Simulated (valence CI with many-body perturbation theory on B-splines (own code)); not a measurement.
**Mc LXVII: E2, M1 decay**

Calculated by valence CI with perturbative core correlation (CI+MBPT): three valence electrons over a frozen Dirac-Fock core [Kr] 4d10, a basis of 8 s, 8 p, 9 d, 9 f, 6 g, 3 h, 2 i functions for each j, with the one-electron correlation potential Σ1, the two-electron term Σ2, the three-electron term Σ3, Breit, model QED; selected CI, second order for the rest, scaled by the run's own slope (own B-spline code, finite nucleus).

The last digits are not significant, and no measured levels were compared; by estimate large intervals hold to a few tenths of a per cent, small ones and those within an open d or f shell to about a per cent. Core correlation moves these levels by up to 13000 cm⁻¹, and in measured spectra 5 to 20 % of such shifts remained as error; rates that hang on mixing are uncertain with them. Only levels of the ground parity were solved; by the run's estimate the other parity begins above the list, which can be wrong where configurations are misplaced. The start configuration was taken from a lighter ion of the sequence.

Lines 1 to 50 of 120 in falling wavelength, among levels below 1547800 cm⁻¹, chosen from the decays that carry over 1 % of a level's rate. Wavelengths and rates use the calculated energies. Electric multipoles are in the length gauge, E1 and E2 with the static RPA response of the core. Weak lines are less certain than strong ones. Lines between different terms over intervals too small for the method are left out, as are lines whose strength nearly cancels. The highest levels of a list are the least certain. Branching is blank where the lifetime is uncertain.

Levels are named by their leading jj configuration (3d3/2^4 stands for four electrons in 3d with j = 3/2), which in mixed levels can hold well under half, so a name can repeat and another be missing. Letters in brackets count levels of one name in rising energy.

```
λ vac (nm)                       Upper                       Lower  Type   A (s⁻¹)  Branch %
     266.5      (4f5/2^2 4f7/2) J=15/2      (4f5/2^2 4f7/2) J=13/2    M1  3.21e+02     100.0
     261.0   (4f5/2^2 4f7/2) J=9/2 [b]  (4f5/2^2 4f7/2) J=11/2 [b]    M1  3.28e+02       1.6
     174.7             (4f5/2^3) J=5/2             (4f5/2^3) J=3/2    M1  3.30e+01      88.2
     161.2   (4f5/2^2 4f7/2) J=9/2 [b]   (4f5/2^2 4f7/2) J=7/2 [b]    M1  2.00e+03       9.9
     139.3  (4f5/2^2 4f7/2) J=11/2 [b]      (4f5/2^2 4f7/2) J=13/2    M1  5.80e+02       1.4
     132.4      (4f5/2^2 4f7/2) J=13/2  (4f5/2^2 4f7/2) J=11/2 [a]    M1  4.36e+03      97.3
     94.97  (4f5/2^2 4f7/2) J=11/2 [b]   (4f5/2^2 4f7/2) J=9/2 [a]    M1  1.26e+03       3.1
     73.04   (4f5/2^2 4f7/2) J=7/2 [c]   (4f5/2^2 4f7/2) J=9/2 [b]    M1  4.20e+03       3.0
     69.64   (4f5/2^2 4f7/2) J=9/2 [b]   (4f5/2^2 4f7/2) J=9/2 [a]    M1  2.35e+03      11.7
     69.62             (4f5/2^3) J=5/2             (4f5/2^3) J=9/2    E2  4.34e+00      11.6
     67.88  (4f5/2^2 4f7/2) J=11/2 [b]  (4f5/2^2 4f7/2) J=11/2 [a]    M1  1.51e+03       3.7
     56.10   (4f5/2^2 4f7/2) J=7/2 [c]   (4f5/2^2 4f7/2) J=5/2 [b]    M1  2.02e+04      14.3
     53.87   (4f5/2^2 4f7/2) J=9/2 [b]  (4f5/2^2 4f7/2) J=11/2 [a]    M1  6.10e+02       3.0
     50.26   (4f5/2^2 4f7/2) J=7/2 [c]   (4f5/2^2 4f7/2) J=7/2 [b]    M1  3.27e+03       2.3
     49.05   (4f5/2 4f7/2^2) J=5/2 [c]   (4f5/2 4f7/2^2) J=3/2 [b]    M1  3.09e+04       2.4
     40.83   (4f5/2^2 4f7/2) J=7/2 [c]   (4f5/2^2 4f7/2) J=5/2 [a]    M1  9.57e+03       6.8
     37.32   (4f5/2 4f7/2^2) J=5/2 [b]   (4f5/2^2 4f7/2) J=7/2 [c]    M1  3.03e+04       1.2
     35.41   (4f5/2 4f7/2^2) J=7/2 [b]   (4f5/2^2 4f7/2) J=7/2 [c]    M1  2.10e+05      13.9
     31.91            (4f7/2^3) J=15/2      (4f5/2 4f7/2^2) J=17/2    M1  3.53e+04       1.3
     31.45   (4f5/2 4f7/2^2) J=9/2 [c]   (4f5/2^2 4f7/2) J=7/2 [c]    M1  5.45e+04       6.7
     30.22   (4f5/2^2 4f7/2) J=5/2 [a]             (4f5/2^3) J=5/2    M1  9.71e+04       9.9
     29.93   (4f5/2^2 4f7/2) J=7/2 [a]             (4f5/2^3) J=5/2    M1  3.66e+04      13.2
     29.90   (4f5/2^2 4f7/2) J=3/2 [a]             (4f5/2^3) J=5/2    M1  6.35e+04       6.9
     29.43  (4f5/2 4f7/2^2) J=11/2 [a]  (4f5/2^2 4f7/2) J=11/2 [b]    M1  7.62e+04       6.2
     29.09   (4f5/2 4f7/2^2) J=9/2 [b]   (4f5/2^2 4f7/2) J=9/2 [b]    M1  3.17e+05      16.1
     28.40   (4f5/2 4f7/2^2) J=7/2 [c]   (4f5/2^2 4f7/2) J=7/2 [c]    M1  2.58e+05      29.2
     28.39  (4f5/2 4f7/2^2) J=13/2 [a]      (4f5/2^2 4f7/2) J=13/2    M1  2.44e+05       9.2
     27.94   (4f5/2 4f7/2^2) J=3/2 [a]   (4f5/2^2 4f7/2) J=3/2 [b]    M1  4.28e+04       2.1
     27.83   (4f5/2 4f7/2^2) J=3/2 [a]   (4f5/2^2 4f7/2) J=5/2 [b]    M1  1.20e+05       5.9
     27.24  (4f5/2 4f7/2^2) J=11/2 [b]   (4f5/2^2 4f7/2) J=9/2 [b]    M1  2.42e+05      22.5
     27.22   (4f5/2 4f7/2^2) J=7/2 [a]   (4f5/2^2 4f7/2) J=7/2 [b]    M1  1.59e+05       7.9
     26.82      (4f5/2 4f7/2^2) J=15/2      (4f5/2^2 4f7/2) J=15/2    M1  5.83e+05      47.8
     26.53   (4f5/2^2 4f7/2) J=7/2 [b]             (4f5/2^3) J=5/2    M1  1.18e+06      98.2
     26.03   (4f5/2 4f7/2^2) J=5/2 [a]   (4f5/2^2 4f7/2) J=3/2 [b]    M1  1.25e+05      10.0
     25.76   (4f5/2^2 4f7/2) J=5/2 [a]             (4f5/2^3) J=3/2    M1  8.81e+05      90.1
     25.58             (4f7/2^3) J=9/2   (4f5/2 4f7/2^2) J=9/2 [b]    M1  1.28e+05       4.8
     25.53   (4f5/2^2 4f7/2) J=3/2 [a]             (4f5/2^3) J=3/2    M1  8.60e+05      93.1
     25.52            (4f7/2^3) J=15/2      (4f5/2 4f7/2^2) J=15/2    M1  7.09e+05      27.1
     25.39            (4f7/2^3) J=11/2  (4f5/2 4f7/2^2) J=13/2 [b]    M1  9.57e+04       3.5
     25.39   (4f5/2 4f7/2^2) J=9/2 [a]   (4f5/2^2 4f7/2) J=7/2 [a]    M1  4.86e+05      22.5
     25.22            (4f7/2^3) J=11/2  (4f5/2 4f7/2^2) J=11/2 [b]    M1  5.41e+05      20.0
     25.19  (4f5/2^2 4f7/2) J=11/2 [a]             (4f5/2^3) J=9/2    M1  1.72e+06     100.0
     25.15   (4f5/2^2 4f7/2) J=5/2 [b]             (4f5/2^3) J=5/2    M1  6.84e+05      62.0
     25.07   (4f5/2^2 4f7/2) J=3/2 [b]             (4f5/2^3) J=5/2    M1  3.86e+05          
     24.67  (4f5/2 4f7/2^2) J=11/2 [b]  (4f5/2^2 4f7/2) J=11/2 [b]    M1  6.89e+05      64.0
     24.65       (4f5/2 4f7/2^2) J=1/2   (4f5/2^2 4f7/2) J=3/2 [b]    M1  1.06e+06      83.2
     24.65   (4f5/2 4f7/2^2) J=9/2 [b]   (4f5/2^2 4f7/2) J=7/2 [b]    M1  1.38e+06      70.2
     24.62   (4f5/2 4f7/2^2) J=5/2 [a]   (4f5/2^2 4f7/2) J=7/2 [b]    M1  1.95e+05      15.5
     24.60       (4f5/2 4f7/2^2) J=1/2       (4f5/2^2 4f7/2) J=1/2    M1  1.32e+05      10.4
     24.50  (4f5/2 4f7/2^2) J=13/2 [b]  (4f5/2^2 4f7/2) J=11/2 [b]    M1  3.06e+05      43.5
```

The run behind this took 78 s (wall time) on one thread of Intel Xeon at 2.3 GHz. The host was shared with other jobs.
